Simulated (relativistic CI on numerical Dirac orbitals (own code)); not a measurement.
Forbidden lines of Hs LXXXIX

Method of calculation: Dirac-Coulomb-Breit CI, KLI orbitals optimised for each configuration, QED by a radiative potential, unscaled Slater integrals (own radial code, finite nucleus).

CI space (outside the closed core [Ne]): 3s2 3p6 3d2, 3s2 3p5 3d3, 3s 3p6 3d3, 3s2 3p6 3d 4s, 3s2 3p6 3d 4p, 3s2 3p6 3d 4d, 3s2 3p5 3d2 4s, 3s2 3p6 3d 4f, 3s2 3p6 4s2, 3s2 3p5 3d2 4p, 3s2 3p6 4s 4p, 3s2 3p5 3d2 4d, 3s2 3p5 3d2 4f, 3s2 3p6 3d 5s, 3s 3p6 3d2 4s, 3s2 3p6 3d 5p, 3s2 3p6 4p 4d, 3s2 3p6 3d 5d, 3s2 3p6 3d 5f, 3s2 3p6 3d 5g, 3s 3p6 3d2 4p, 3p6 3d4, 3p5 3d5, 3p5 3d4 4s, 3s2 3p6 4s 4d, 3s2 3p5 4s2 4d, 3s2 3p6 4p2, 3s2 3p5 4s 4p2, 3p6 3d3 4s, 3p5 3d3 4s2, 3s2 3p6 4d2, 3s2 3p5 4s 4d2. Double excitations out of closed p, d and f shells are left out; levels of such configurations are missing from the list, as are those of other unlisted configurations, and high levels can miss mixing partners. These lack a partner that the ground configuration has and come out too high: 3s2 3p5 3d2 4p, 3s2 3p5 3d2 4d, 3s2 3p5 3d2 4f.

| λ vac (nm) | Lower | Upper | Type | A (s⁻¹) | E lower (Ry) | E upper (Ry) |
| --- | --- | --- | --- | --- | --- | --- |
| 0.52572 | 3s2 3p5 3d3 3H°_6 [70] | 3s2 3p5 3d3 3G°_5 [135] | M1 | 6.08e+10 | 128.794 | 302.131 |
| 0.52601 | 3s2 3p5 3d3 3D°_3 [73] | 3s2 3p5 3d3 3D°_2 [143] | M1 | 4.58e+10 | 130.469 | 303.712 |
| 0.52714 | 3s2 3p5 3d3 3I°_7 [40] | 3s2 3p5 3d3 3I°_6 [110] | M1 | 5.90e+10 | 97.419 | 270.288 |
| 0.52841 | 3s2 3p5 3d3 5G°_6 [38] | 3s2 3p5 3d3 3G°_5 [104] | M1 | 4.80e+10 | 96.781 | 269.235 |
| 0.52951 | 3s2 3p5 3d3 5G°_5 [37] | 3s2 3p5 3d3 5G°_4 [100] | M1 | 2.53e+10 | 96.445 | 268.542 |
| 0.52956 | 3s2 3p5 3d3 3G°_5 [71] | 3s2 3p5 3d3 3G°_5 [135] | M1 | 3.08e+10 | 130.052 | 302.131 |
| 0.52976 | 3s2 3p5 3d3 1G°_4 [51] | 3s2 3p5 3d3 3G°_3 [116] | M1 | 3.73e+10 | 99.436 | 271.449 |
| 0.53161 | 3s2 3p5 3d3 3G°_5 [41] | 3s2 3p5 3d3 3G°_5 [104] | M1 | 1.40e+10 | 97.817 | 269.235 |
| 0.53208 | 3s2 3p5 3d3 3H°_6 [47] | 3s2 3p5 3d3 3I°_6 [110] | M1 | 3.08e+10 | 99.022 | 270.288 |
| 0.53249 | 3s2 3p5 3d3 3G°_5 [71] | 3s2 3p5 3d3 3F°_4 [131] | M1 | 2.50e+10 | 130.052 | 301.184 |
| 0.53377 | 3s2 3p5 3d3 3G°_5 [41] | 3s2 3p5 3d3 5G°_4 [100] | M1 | 2.16e+10 | 97.817 | 268.542 |
| 0.53379 | 3s2 3p5 3d3 3D°_3 [73] | 3s2 3p5 3d3 3F°_4 [131] | M1 | 1.44e+10 | 130.469 | 301.184 |
| 0.53767 | 3s2 3p5 3d3 3F°_4 [48] | 3s2 3p5 3d3 5G°_4 [100] | M1 | 9.65e+09 | 99.059 | 268.542 |
| 0.54141 | 3s2 3p5 3d3 1H°_5 [57] | 3s2 3p5 3d3 3I°_6 [110] | M1 | 9.92e+09 | 101.975 | 270.288 |
| 0.54334 | 3s2 3p5 3d3 1D°_2 [58] | 3s2 3p5 3d3 3P°_2 [106] | M1 | 2.48e+10 | 102.062 | 269.777 |
| 0.54482 | 3s2 3p5 3d3 1H°_5 [57] | 3s2 3p5 3d3 3G°_5 [104] | M1 | 1.29e+10 | 101.975 | 269.235 |
| 0.54621 | 3s2 3p5 3d3 3F°_4 [77] | 3s2 3p5 3d3 3F°_4 [131] | M1 | 3.40e+10 | 134.350 | 301.184 |
| 0.55164 | 3s2 3p5 3d3 3D°_3 [79] | 3s2 3p5 3d3 3F°_4 [131] | M1 | 1.34e+10 | 135.992 | 301.184 |
| 0.55178 | 3s2 3p5 3d3 1G°_4 [65] | 3s2 3p5 3d3 3G°_5 [104] | M1 | 9.16e+09 | 104.083 | 269.235 |
| 0.55225 | 3s2 3p5 3d3 3F°_3 [62] | 3s2 3p5 3d3 5G°_4 [100] | M1 | 1.08e+10 | 103.530 | 268.542 |

Terms are leading LS components. Brackets give the number of a level in order of energy, since labels repeat. The list gives strong lines, with weight on those to low levels, among the lowest 400 of 2546 levels, so that lines to higher ones, which can be the strongest, are missing. Levels whose partners in the same complex of configurations lie outside the list can be far off, and so can their lines. Rates are taken at the computed energies, electric ones in the length gauge.

At this charge energies of transitions that change n are usually good to better than 1 %, and those within a shell (Δn = 0) to a few per cent.

LS names give the leading component of a level, which can be under half, so a name can repeat, a term be missing and a line seem to break the LS rules.

Time and hardware: the calculation behind this took 2.4 s on one thread of Intel Xeon 6975P-C (Granite Rapids). The host was shared, so the time is rough.
